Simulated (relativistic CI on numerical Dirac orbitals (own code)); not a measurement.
## Inner-shell lines of Ba²¹⁺

These numbers are calculated, not measured: Dirac-Coulomb-Breit CI, KLI orbitals optimised for each configuration, QED by a radiative potential, valence Slater integrals scaled by 0.85 (own radial code, finite nucleus).

CI space (outside the closed core [Ne] 3s2 3d10): 3p⁶4s²4p⁵, 3p⁵4s²4p⁵4d, 3p⁵4s²4p⁵5s, 3p⁵4s²4p⁵5d, 3p⁵4s4p⁶5d, 3p⁵4s4p⁶5s, 3p⁶4s4p⁶. Levels of other configurations are missing.

The table holds the strongest lines. The upper levels have an inner-shell vacancy. Auger decay, open to those above the ionisation limit, is not computed, and radiative decays to configurations outside the model are missing too. Absolute energies can be off by a few tenths of a per cent, so close lines can change order. LS names give the leading component, which can be well under half, for lower levels too. Brackets number the levels in order of energy.

```csv
λ (Å),Upper,Lower,A (s⁻¹),gA (s⁻¹)
11.8236,3p⁵4s²4p⁵4d ⁴P1/2 [15],3p⁶4s²4p⁵ ²P°3/2 [1],3.64e+12,7.28e+12
11.8137,3p⁵4s²4p⁵4d ²P3/2 [17],3p⁶4s²4p⁵ ²P°3/2 [1],1.39e+12,5.54e+12
11.7857,3p⁵4s²4p⁵4d ²P1/2 [37],3p⁶4s²4p⁵ ²P°1/2 [2],1.28e+13,2.56e+13
11.7855,3p⁵4s²4p⁵4d ²D5/2 [21],3p⁶4s²4p⁵ ²P°3/2 [1],1.22e+13,7.30e+13
11.7852,3p⁵4s²4p⁵4d ²P1/2 [22],3p⁶4s²4p⁵ ²P°3/2 [1],6.98e+12,1.40e+13
11.7685,3p⁵4s²4p⁵4d ²D3/2 [40],3p⁶4s²4p⁵ ²P°1/2 [2],1.30e+13,5.19e+13
11.7648,3p⁵4s²4p⁵4d ²P3/2 [25],3p⁶4s²4p⁵ ²P°3/2 [1],9.05e+12,3.62e+13
11.7589,3p⁵4s²4p⁵4d ²D3/2 [26],3p⁶4s²4p⁵ ²P°3/2 [1],3.02e+12,1.21e+13
11.0482,3p⁵4s²4p⁵4d ⁴P1/2 [48],3p⁶4s²4p⁵ ²P°3/2 [1],5.35e+12,1.07e+13
11.0305,3p⁵4s²4p⁵4d ⁴F5/2 [49],3p⁶4s²4p⁵ ²P°3/2 [1],1.33e+12,8.00e+12
11.021,3p⁵4s²4p⁵4d ⁴P3/2 [51],3p⁶4s²4p⁵ ²P°3/2 [1],4.51e+12,1.80e+13
11.0181,3p⁵4s²4p⁵4d ²D5/2 [52],3p⁶4s²4p⁵ ²P°3/2 [1],4.92e+12,2.95e+13
11.0118,3p⁵4s²4p⁵4d ²D3/2 [64],3p⁶4s²4p⁵ ²P°1/2 [2],5.58e+12,2.23e+13
10.8862,3p⁵4s²4p⁵4d ²P1/2 [67],3p⁶4s²4p⁵ ²P°1/2 [2],4.09e+12,8.17e+12
9.50946,3p⁵4s²4p⁵5d ²D5/2 [88],3p⁶4s²4p⁵ ²P°3/2 [1],1.71e+12,1.03e+13
9.50496,3p⁵4s²4p⁵5d ²P3/2 [90],3p⁶4s²4p⁵ ²P°3/2 [1],1.45e+12,5.82e+12
9.50405,3p⁵4s²4p⁵5d ²S1/2 [91],3p⁶4s²4p⁵ ²P°3/2 [1],6.15e+12,1.23e+13
9.50126,3p⁵4s²4p⁵5d ²D5/2 [93],3p⁶4s²4p⁵ ²P°3/2 [1],2.47e+12,1.48e+13
9.49813,3p⁵4s²4p⁵5d ²P3/2 [95],3p⁶4s²4p⁵ ²P°3/2 [1],3.84e+12,1.54e+13
9.48599,3p⁵4s4p⁶5d ²D°3/2 [155],3p⁶4s4p⁶ ²S1/2 [3],2.42e+12,9.67e+12
9.48472,3p⁵4s4p⁶5d ²P°1/2 [156],3p⁶4s4p⁶ ²S1/2 [3],5.06e+12,1.01e+13
9.48253,3p⁵4s²4p⁵5d ²D3/2 [126],3p⁶4s²4p⁵ ²P°1/2 [2],1.49e+12,5.97e+12
9.48043,3p⁵4s²4p⁵5d ²P1/2 [128],3p⁶4s²4p⁵ ²P°1/2 [2],6.73e+12,1.35e+13
9.48028,3p⁵4s4p⁶5d ²D°3/2 [160],3p⁶4s4p⁶ ²S1/2 [3],1.61e+12,6.44e+12
9.47965,3p⁵4s²4p⁵5d ²D3/2 [129],3p⁶4s²4p⁵ ²P°1/2 [2],4.45e+12,1.78e+13
9.47177,3p⁵4s4p⁶5d ²P°3/2 [163],3p⁶4s4p⁶ ²S1/2 [3],1.93e+12,7.73e+12
9.47099,3p⁵4s²4p⁵5d ²D5/2 [107],3p⁶4s²4p⁵ ²P°3/2 [1],1.98e+12,1.19e+13
8.98535,3p⁵4s²4p⁵5d ²D3/2 [167],3p⁶4s²4p⁵ ²P°1/2 [2],2.13e+12,8.54e+12
8.98196,3p⁵4s²4p⁵5d ²P1/2 [168],3p⁶4s²4p⁵ ²P°1/2 [2],3.38e+12,6.75e+12
8.97758,3p⁵4s²4p⁵5d ⁴P1/2 [135],3p⁶4s²4p⁵ ²P°3/2 [1],2.82e+12,5.65e+12
8.97725,3p⁵4s²4p⁵5d ²D5/2 [136],3p⁶4s²4p⁵ ²P°3/2 [1],1.97e+12,1.18e+13
8.97051,3p⁵4s²4p⁵5d ²P3/2 [139],3p⁶4s²4p⁵ ²P°3/2 [1],2.70e+12,1.08e+13
8.9697,3p⁵4s²4p⁵5d ²D5/2 [140],3p⁶4s²4p⁵ ²P°3/2 [1],1.05e+12,6.32e+12
8.96656,3p⁵4s4p⁶5d ⁴D°1/2 [176],3p⁶4s4p⁶ ²S1/2 [3],3.27e+12,6.54e+12
8.96629,3p⁵4s4p⁶5d ²P°3/2 [177],3p⁶4s4p⁶ ²S1/2 [3],2.69e+12,1.07e+13
```

Run time: the calculation behind this took 0.41 s of wall time on one thread (processor not recorded).
